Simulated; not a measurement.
Species: C₁₀H₁₆Ge₂, SMILES `[CH3][Ge]1([CH3])[CH]=C[C]2=[C]1C=[CH][Ge]2([CH3])[CH3]` with one electron removed (charge 1, multiplicity 2).

### Question
Give a relaxed geometry from the program with PBE-D3(BJ)/def2-SVP.

### Answer
the end point of this relaxation (outside a Z-matrix the atoms follow the SMILES, hydrogens last).
Z-matrix (Å, degrees):
```
C
C 1 1.4272
C 1 1.4319 2 116.70
C 3 1.3921 1 117.43 2 0.03
H 4 1.1026 3 120.78 1 179.99
H 3 1.1036 4 122.07 5 0.00
C 2 1.4319 1 116.70 3 -179.95
C 7 1.3921 2 117.43 1 0.03
H 8 1.1026 7 120.78 2 179.99
H 7 1.1036 8 122.07 9 0.00
Ge 4 1.9797 5 128.79 3 -179.97
C 11 1.9558 4 113.28 5 66.48
H 12 1.1058 11 110.90 4 47.69
H 12 1.1073 13 109.21 11 120.49
H 12 1.1073 13 109.34 14 118.73
C 11 1.9558 12 114.83 13 179.95
H 16 1.1059 11 110.89 12 179.42
H 16 1.1073 17 109.21 11 -120.49
H 16 1.1073 17 109.34 18 -118.73
Ge 8 1.9797 9 128.79 7 -179.97
C 20 1.9557 8 113.28 9 66.48
H 21 1.1058 20 110.90 8 47.69
H 21 1.1073 22 109.21 20 120.49
H 21 1.1073 22 109.34 23 118.73
C 20 1.9558 21 114.83 22 179.95
H 25 1.1059 20 110.89 21 179.42
H 25 1.1073 26 109.21 20 -120.49
H 25 1.1073 26 109.34 27 -118.73
```
